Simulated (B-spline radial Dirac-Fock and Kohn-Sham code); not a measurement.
Core-hole lifetimes of Th⁶⁺

System: Th⁶⁺ in the configuration [Xe] 4f14 5d10 6s2 6p4.

Model: a relativistic independent-particle model: LDA orbitals of the hole state, radiative multipoles to third order, Auger rates from the Coulomb interaction with a continuum orbital, Dirac-Fock energies. Program: a radial finite-basis atomic code.

Partial widths are in eV. Coster-Kronig decay leaves a hole in the same principal shell; its rates are the weakest part of the model, often 1.5 to 2.5 times too large and more for N holes. Holes without an open Auger channel, or with an unreliable SCF state, are not listed.

```
hole  radiative   Auger  Coster-Kronig   total  fluorescence yield  lifetime (fs)
   K       83.1    1.98              0    85.1               0.977        0.00773
  L1       2.19    2.21           11.1    15.5               0.141         0.0424
  L2       3.79    3.09          0.840    7.73               0.491         0.0852
  L3       3.23    4.48              0    7.70               0.419         0.0854
  M1      0.100    1.58           17.4    19.1             0.00525         0.0345
  M2      0.110    1.68           12.4    14.2             0.00779         0.0464
  M3      0.122    2.30           7.97    10.4              0.0118         0.0634
  M4      0.154    3.13        0.00916    3.29              0.0467          0.200
  M5      0.143    3.33              0    3.48              0.0410          0.189
  N1    0.00541   0.386           9.40    9.79            0.000552         0.0672
  N2    0.00704   0.411           11.3    11.8            0.000599         0.0560
  N3    0.00502   0.464           7.26    7.73            0.000650         0.0852
  N4    0.00349   0.579           4.59    5.17            0.000675          0.127
  N5    0.00273   0.653           4.96    5.61            0.000487          0.117
  N6   9.65e-05  0.0619              0  0.0620             0.00156           10.6
  N7   8.83e-05  0.0580              0  0.0581             0.00152           11.3
```

Values without a named source are computed, but for edge energies of neutral atoms, which are taken from tables.
